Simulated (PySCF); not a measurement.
CH₈GeOSSi.
Atom-mapped SMILES: `[CH3:1][S:2][GeH2:3][O:4][SiH3:5]` (hydrogens: H6, H7, H8 on C1; H9, H10 on Ge3; H11, H12, H13 on Si5)

Geometry (GFN2-xTB, Å), atoms numbered from 1 in this order:
```xyz
13
CH8GeOSSi angstrom
C      2.0143    0.9081    0.0184
S      1.3651    0.4248    1.6586
Ge     0.1344   -1.2955    1.0532
O     -0.9401   -0.7917   -0.2247
Si    -2.0857    0.2735   -0.6759
H      2.6053    1.8033    0.1788
H      1.1893    1.1189   -0.6561
H      2.6411    0.1148   -0.3790
H      0.8925   -2.4018    0.3533
H     -0.7001   -1.7898    2.2104
H     -3.3479   -0.1243   -0.0562
H     -1.7066    1.6239   -0.2483
H     -2.0660    0.1364   -2.1289
```

The closed-shell SCF was solved with PySCF and density fitting under several settings on one GFN2-xTB geometry (grid level 2 and gas phase unless stated).

```tsv
settings	basis functions	SCF cycles	E (Eh)	HOMO (eV)	LUMO (eV)	dipole (D)
PBE0/pcSseg-1	163	11	-2881.9759	-7.10	0.01	0.76
B3LYP/def2-SVPD	196	12	-2882.4285	-6.86	-0.45	0.75
PBE0/pcSseg-1, fitting basis def2-universal-jkfit	163	11	-2881.9760	-7.10	0.01	0.76
```

Question: Estimate the rows for these settings: (1) wB97X/ANO-RCC-VDZP, start guess vsap, damping 0.1 at the start, DIIS from the seventh cycle; (2) BP86/ANO-RCC-VDZP, grid level 1.

Answer: 
| settings | basis functions | SCF cycles | E (Eh) | HOMO (eV) | LUMO (eV) | dipole (D) |
| --- | --- | --- | --- | --- | --- | --- |
| wB97X/ANO-RCC-VDZP, start guess vsap, damping 0.1 at the start, DIIS from the seventh cycle | 131 | 23 | -2869.3978 | -9.42 | 1.81 | 0.75 |
| BP86/ANO-RCC-VDZP, grid level 1 | 131 | 12 | -2869.7430 | -5.94 | -1.00 | 0.84 |

Question: Over all rows, what range does the HOMO–LUMO gap span?

Answer: From 4.94 eV (BP86/ANO-RCC-VDZP, grid level 1) to 11.23 eV (wB97X/ANO-RCC-VDZP, start guess vsap, damping 0.1 at the start, DIIS from the seventh cycle). The functional of the narrowest has no exact exchange, that of the widest range-separated exact exchange.

Cycle counts include a coarse-grid stage where the run had one. ANO-RCC sets were contracted for a scalar-relativistic Hamiltonian, but ran non-relativistically here.

One conformer stands for the species.

Wall times with 13 atoms in the input: PBE0/pcSseg-1 NMR shielding (2 runs), 20 to 55 s each; TDDFT B3LYP/def2-SVPD, 58 s; wB97X/ANO-RCC-VDZP indirect spin-spin coupling, 2.1 min; BP86/ANO-RCC-VDZP NMR shielding, 2.6 min. They ran on one thread of various Arm Neoverse and Intel Xeon processors. This isn't a like-for-like benchmark. The hosts were shared with other jobs.
